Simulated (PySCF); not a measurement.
## At2, PBE0: how much the basis matters

PySCF, UKS reference; singlet, unpaired electrons none; De to At + At without counterpoise correction.

| basis | relativity | functions | Re (Å) | ωe (cm⁻¹) | De (eV) |
| --- | --- | --- | --- | --- | --- |
| cc-pVDZ-PP | scalar-relativistic core potentials | 46 | 2.872 | 158 | 1.69 |
| def2-SVP | scalar-relativistic core potentials | 52 | 2.874 | 158 | 1.70 |
| cc-pVTZ-PP | scalar-relativistic core potentials | 78 | 2.838 | 164 | 1.83 |
| def2-TZVPP | scalar-relativistic core potentials | 100 | 2.834 | 163 | 1.85 |

(1) How does each smaller set differ from the one with most functions, def2-TZVPP?

These are scalar-relativistic numbers at best; spin–orbit coupling would shift them, the dissociation energy most.

## Answers

(1) cc-pVDZ-PP: +3.8 pm, -3.1 % in ωe, -0.16 eV in De; def2-SVP: +4.0 pm, -3.1 % in ωe, -0.15 eV in De; cc-pVTZ-PP: +0.4 pm, +0.6 % in ωe, -0.02 eV in De. All at PBE0; the set with most functions is neither the basis-set limit nor always the best.
